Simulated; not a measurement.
A geometry relaxed with PBE0-D3(BJ)/def2-TZVP, charge 0, multiplicity 1:

```xyz
12

Si     2.1524    -0.4095     0.2985
Si     0.2291     0.0063    -0.9313
Si    -1.7089    -0.8696     0.0270
Si    -1.2916     1.4100     0.1449
H      1.7564    -0.4111     1.7324
H      3.1788     0.6450     0.0827
H      2.7437    -1.7315    -0.0401
H      0.3526     0.0603    -2.4114
H     -1.5694    -1.7293     1.2281
H     -2.8101    -1.2990    -0.8696
H     -2.1536     2.2880    -0.6841
H     -0.8794     2.0405     1.4231
```

Write the SMILES and the bond lengths and angles.

`[SiH3][SiH]1[SiH2][SiH2]1`
Bond lengths (Å): Si1–Si2 2.320, Si1–H5 1.488, Si1–H6 1.487, Si1–H7 1.487, Si2–Si3 2.333, Si2–Si4 2.333, Si2–H8 1.486, Si3–Si4 2.321, Si3–H9 1.484, Si3–H10 1.484, Si4–H11 1.484, Si4–H12 1.484. Angles (°): Si2–Si1–H5 106.9, Si2–Si1–H6 111.6, Si2–Si1–H7 111.6, H5–Si1–H6 108.9, H5–Si1–H7 108.9, H6–Si1–H7 108.8, Si1–Si2–Si3 113.8, Si1–Si2–Si4 113.8, Si1–Si2–H8 117.7, Si3–Si2–Si4 59.7, Si3–Si2–H8 119.5, Si4–Si2–H8 119.5, Si2–Si3–Si4 60.2, Si2–Si3–H9 118.2, Si2–Si3–H10 118.5, Si4–Si3–H9 120.7, Si4–Si3–H10 116.6, H9–Si3–H10 113.0, Si2–Si4–Si3 60.2, Si2–Si4–H11 118.5, Si2–Si4–H12 118.2, Si3–Si4–H11 116.6, Si3–Si4–H12 120.7, H11–Si4–H12 113.0.
